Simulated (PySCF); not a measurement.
C₅H₁₄Ge₂O.
SMILES with atom numbers: `[GeH3:1][O:2][GeH:3]1[CH2:4][CH2:5][CH2:6][CH2:7][CH2:8]1` (hydrogens: H9, H10, H11 on Ge1; H12 on Ge3; H13, H14 on C4; H15, H16 on C5; H17, H18 on C6; H19, H20 on C7; H21, H22 on C8)

Structure used (PBE0-D3(BJ)/def2-SVP), in Å, numbered top down from 1:
```
atom  x, y, z in Å
Ge1    2.595   -0.465   -0.114
O2     2.069    0.478    1.285
Ge3    0.488    0.796    2.056
C4    -0.435   -0.884    2.440
C5    -1.126   -1.436    1.190
C6    -2.058   -0.443    0.492
C7    -1.359    0.748   -0.166
C8    -0.705    1.724    0.815
H9     2.269   -1.960    0.103
H10    1.887    0.037   -1.392
H11    4.115   -0.257   -0.226
H12    0.846    1.617    3.308
H13    0.267   -1.617    2.869
H14   -1.185   -0.671    3.223
H15   -0.366   -1.776    0.463
H16   -1.700   -2.340    1.456
H17   -2.806   -0.073    1.218
H18   -2.631   -0.983   -0.280
H19   -0.599    0.365   -0.871
H20   -2.090    1.291   -0.791
H21   -1.478    2.225    1.424
H22   -0.157    2.520    0.286
```

Level: PBE0/pcSseg-1 in PySCF, non-relativistic, on one gas-phase PBE0-D3(BJ)/def2-SVP geometry that isn't relaxed in the solvent. The solvent is an IEF-PCM continuum (van der Waals radii × 1.2). The model holds no explicit solvent molecules, cavitation or dispersion. Spin–orbit coupling is left out although an atom past zinc is present.

```csv
run,E − E(gas) (kcal/mol),HOMO (eV),HOMO–LUMO gap (eV),dipole (D)
gas,0.00,-7.28,7.58,1.71
P,-1.74,-7.19,7.53,2.13
Q,-2.48,-7.18,7.51,2.33
```

**Question.** The runs were made in acetonitrile and chloroform. Which run belongs to which solvent?

**Answer.** P = chloroform, Q = acetonitrile. The dielectric constants are 4.711 (chloroform), 35.69 (acetonitrile), and the energy falls further as ε rises. In this model the ground state sees the solvent through ε alone.

**Question.** How constant is the ratio of the lowering to (ε − 1)/(2ε + 1)?

**Answer.** 
| solvent | (ε − 1)/(2ε + 1) | E − E(gas) (kcal/mol) | ratio (kcal/mol) | polarisation term (kcal/mol) |
| --- | --- | --- | --- | --- |
| chloroform | 0.356 | -1.74 | -4.9 | -1.91 |
| acetonitrile | 0.479 | -2.48 | -5.2 | -2.86 |

The ratio changes by +6.3 % in size from chloroform to acetonitrile. The polarisation term is half the interaction of the solute with the induced surface charges.

Time and hardware: 3 timed runs behind this (PBE0/pcSseg-1 NMR shielding; inputs of 22 atoms) took 2.1 to 2.7 min of wall time each, on one thread of Arm Neoverse N1. The hosts were shared with other jobs.
